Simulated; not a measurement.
Relaxation path of ZnH2 (intended: bonds Zn1–H2, Zn1–H3) (bond Zn1-H2 stretched by 1.4 A). Level of theory: frozen-core CCSD(T)/def2-TZVP, unrestricted.

```xyz
3

Zn    -0.0766     0.4597    -0.0248
H      0.3997    -2.3973     0.1293
H     -0.3230     1.9377    -0.1045
```
Charge 0, spin multiplicity 3.

Energy above the end point at the optimiser's evaluations (trial steps that it rejected included):

(evaluation, kcal/mol): (1, 8.92); (3, 2.33); (5, 0.58); (6, 0.27); (8, 0.06); (10, 0.05); (12, 0.01); (14, 0.01); (16, 0.00); (17, 0.08); (19, 0.00); (21, 0.00)

Distances along the way (Å):

```csv
evaluation,Zn1–H2
1,2.90
5,4.03
9,5.16
13,5.53
17,6.02
21,5.92
```

Outcome: it ends as separated HZn + H (closest contact Zn1···H2 5.9 Å); very flat minimum (lowest mode 4 cm⁻¹) (C∞v). Frozen core orbitals: 5, fewer than the noble-gas cores hold. The multiplicity was held at 3; other spin states were not compared, and one may lie lower. Which piece holds the spin is not read from the run. Distances between the pieces and their soft modes are only loosely converged. Another start of this set ends 4.51 kcal/mol lower at this level (the intended structure, bonds Zn1–H2, Zn1–H3; C2v). <S²> of the reference = 2.01.
